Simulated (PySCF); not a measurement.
# Calculated NMR data

One conformer, non-relativistic, gas phase, fast rotation and ring inversion assumed for equivalent nuclei. Shielding tensors at PBE0/pcSseg-1 (GIAO); geometry from GFN2-xTB; PySCF.

δ = σ(ref) − σ, references computed at the same level: $^{1}$H (31.72 ppm), $^{13}$C (186.93 ppm) vs TMS. Splittings of carbon signals by F and P are missing where no couplings were computed. Where no couplings were computed, multiplicities follow the n + 1 count of equivalent neighbours, and m marks all less simple cases (inequivalent or close neighbours, rings, F or P nearby). Shifts are as computed. Against solution values, carbons near 30 ppm lie about +3 ppm off and those near 130 ppm about +5 ppm. Of 1211 compounds with measured shifts, 218 miss one by over three times the rms of a fit or turn the order of signals round; such compounds aren't used in these exercises.

Compound 1 (C₈H₉F). $^{1}$H NMR (600 MHz, computed): δ 6.18 (m, 1H), 5.95 (m, 1H), 5.94 (m, 1H), 5.93 (br s, 1H), 5.87 (m, 1H), 5.58 (m, 1H), 5.41 (br s, 1H), 2.92 (m, 1H), 2.78 (m, 1H). $^{13}$C{$^{1}$H} NMR (computed): δ 156.9 (C), 151.7 (C), 149.0 (C), 116.7 (CH2), 113.5 (CH2), 111.0 (CH2), 96.5 (CH), 43.1 (CH2). Structure: `F[C@H]1CC(=C)C(=C)C1=C`.

Compound 2 (C₄H₇F₃Si). $^{1}$H NMR (600 MHz, computed): δ 3.92 (d, 3H), 1.19 (m, 1H), 1.17 (m, 1H), 0.60 (m, 1H), 0.29 (m, 1H). $^{13}$C{$^{1}$H} NMR (computed): δ 136.4 (C), 20.8 (CH), 10.0 (CH2), -1.8 (CH). Structure: `FC(F)(F)[C@@H]1C[C@H]1[SiH3]`.

Of two timed runs behind this (PBE0/pcSseg-1 NMR shielding; inputs of 15 to 18 atoms), the shorter took 42 s of wall time and the longer 2.6 min, on one thread of Arm Neoverse N1 or Intel Xeon at 2.5 GHz. The hosts were shared, so the times are rough.
